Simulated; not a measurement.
Reaction (substitution at a C–B bond): `OBC(F)S` + `BN` → `BNC(F)S` + `BO`

Computed with an electronic-structure code on PBE0-D4/def2-TZVP structures; ΔE is electronic, products minus reactants. CBS: MP2 limit from def2 TZ/QZ plus the TZ coupled-cluster correction, frozen cores. This one scheme is used for every species. DFT in def2-TZVPP. Each species was taken in one conformer, which may not be the lowest.

`OBC(F)S`:

Z-matrix (Å, degrees):
```
C
B 1 1.589
S 1 1.790 2 109.8
F 1 1.403 2 109.4 3 122.9
H 1 1.094 2 110.7 3 -120.0
O 2 1.340 1 118.9 3 -118.1
H 2 1.194 1 121.7 3 62.7
H 3 1.344 1 97.3 2 -163.5
H 6 0.966 2 111.5 1 0.4
```

`BN`:

```xyz
6

B     0.369    0.332   -0.468
N    -0.380   -0.342    0.482
H     1.559    0.195   -0.474
H    -0.192    1.035   -1.259
H    -1.381   -0.273    0.544
H     0.025   -0.947    1.175
```

`BNC(F)S`:

Z-matrix (Å, degrees):
```
C
N 1 1.421
S 1 1.805 2 111.7
F 1 1.385 2 109.1 3 -122.5
H 1 1.092 2 110.8 3 121.9
B 2 1.392 1 129.6 3 10.9
H 2 1.010 1 111.4 3 -172.3
H 3 1.343 1 92.4 2 173.6
H 6 1.194 2 117.8 1 177.9
H 6 1.193 2 120.0 1 -2.8
```

`BO`:

```xyz
5

B     0.168    0.271    0.275
O    -0.109   -0.241   -0.941
H     0.841    1.260    0.304
H    -0.249   -0.257    1.271
H    -0.651   -1.033   -0.909
```

| level | ΔE (eV) |
| --- | --- |
| ωB97M-V | 0.68 |
| HF/def2-QZVPP | 0.62 |

Question: What does CCSD(T)/CBS give? (Estimate.)

Answer: Computed: +0.66 eV. The listed levels differ from it by 0.02, -0.04 eV.

Largest T1 diagnostic among the species: 0.014.

CCSD(T)/CBS has its own doubt, a few kJ/mol and more with outer-core shells, so smaller differences from it don't rank the levels.

Wall-clock times of runs on species here (5 to 10 atoms): PBE0-D4/def2-TZVPP single point (4 runs), 0.65 to 3.5 s each; wB97M-V/def2-TZVPP single point (4 runs), 2.2 to 14 s each; MP2/def2-QZVPP single point (2 runs), 15 to 25 s each; CCSD(T)/def2-TZVPP single point (4 runs), 2.1 s to 2.7 min each. They ran on 2 to 4 threads of Arm Neoverse V2 (where recorded). Some hosts were shared, so the times are rough. The program was a development build.
